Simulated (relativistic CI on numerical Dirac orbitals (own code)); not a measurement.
What each ingredient does to the levels of Ra31+

Base calculation: Dirac-Coulomb-Breit CI, separate exchange-only KLI orbitals for each configuration, model QED (radiative potential, 1s self-energy scaled to tabulated hydrogen-like ionisation energies), unscaled Slater integrals.

Configuration list (outside the closed core [Ar] 3d10): 4s2 4p6 4d10 4f11, 4s2 4p6 4d10 4f10 5s, 4s2 4p6 4d9 4f12, 4s2 4p6 4d10 4f9 5s2, 4s2 4p6 4d10 4f10 5p, 4s2 4p6 4d8 4f13, 4s2 4p6 4d10 4f9 5s 5p, 4s2 4p5 4d10 4f12, 4s2 4p6 4d10 4f10 5d, 4s2 4p6 4d10 4f9 5p2, 4s2 4p6 4d9 4f10 5s2, 4s2 4p6 4d9 4f11 5s, 4s 4p6 4d10 4f12, 4s2 4p6 4d10 4f10 6s, 4s2 4p4 4d10 4f13, 4s2 4p5 4d9 4f13, 4p6 4d10 4f13, 4s 4p6 4d9 4f13, 4s 4p6 4d10 4f11 5s, 4s 4p5 4d10 4f13. Levels of other configurations are missing.

Variants: (1) valence Slater integrals scaled by 0.9; (2) only the first configuration; (3) non-relativistic limit. Shifts of the energy above 4s2 4p6 4d10 4f11 4I°_15/2, in cm⁻¹, for the lowest level and the first level of each name with at least 55 % of one term (blank where a level changes its place among those of its configuration and J or its character, or is not in the variant):

```csv
Level,Base,Δ(1),Δ(2),Δ(3)
4s2 4p6 4d10 4f11 4I°_15/2,0,0,0,0
4s2 4p6 4d10 4f11 4I°_13/2,63010,+544,-62,-63010
4s2 4p6 4d10 4f11 4F°_7/2,99204,-6531,+3690,-60340
4s2 4p6 4d10 4f11 2K°_15/2,113978,-5136,+217,-51574
4s2 4p6 4d10 4f11 4G°_9/2,121178,-4728,+2757,
4s2 4p6 4d10 4f11 2P°_1/2,135361,-5972,+6566,-65813
4s2 4p6 4d10 4f11 4D°_7/2,153772,-7808,+4293,
4s2 4p6 4d10 4f11 2L°_17/2,158161,-9486,-734,-54240
4s2 4p6 4d10 4f11 2L°_15/2,220217,-8782,-553,-116296
4s2 4p6 4d10 4f11 4D°_1/2,225690,-8286,+4922,-124281
4s2 4p6 4d10 4f11 2F°_5/2,275952,-17118,+6334,-143267
4s2 4p6 4d10 4f10 5s 6I_17/2,1239009,+4064,,+859048
4s2 4p6 4d10 4f10 5s 6I_15/2,1305776,+4092,,
```

At this charge energies of transitions that change n are usually good to better than 1 %, and those within a shell (Δn = 0) to a few per cent. Terms inside the open d or f shell come out 10 to 20 % too wide with unscaled integrals.

Ionisation energy from the two ground configurations alone: base 1195.29 eV; valence Slater integrals scaled by 0.9 1195.68 eV. The NIST ASD value (theoretical) is 1180 eV.

LS names give the leading component of a level, which can be under half, so a name can repeat, a term be missing and a line seem to break the LS rules.

Time and hardware: 4 timed runs behind this took 0.08 to 16 s of wall time each, on one thread (processor not recorded).
